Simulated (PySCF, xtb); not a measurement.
C3H7ClSi, SMILES C(=C\[SiH2]C)/Cl. The values are those of a single conformer.

Harmonic wavenumbers (cm⁻¹) from GFN2-xTB (xtb) at its own minimum, in rising order: 41, 106, 119, 185, 231, 311, 459, 567, 668, 700, 739, 758, 775, 784, 827, 848, 992, 1175, 1257, 1370, 1482, 1485, 1632, 2217, 2237, 3034, 3036, 3045, 3055, 3076.

### Question
What does r2SCAN-D4/def2-SVP run with PySCF give at its own minimum? (An estimate is asked for; the answer gives what the named calculation found.)

### Answer
71, 124, 149, 204, 258, 332, 486, 644, 679, 720, 780, 799, 823, 883, 903, 940, 972, 1170, 1254, 1294, 1430, 1431, 1629, 2204, 2210, 3037, 3143, 3147, 3147, 3188. Paired by order, the mean absolute difference is 45 cm⁻¹ and the zero-point energies are 53.2 and 54.4 kcal/mol.
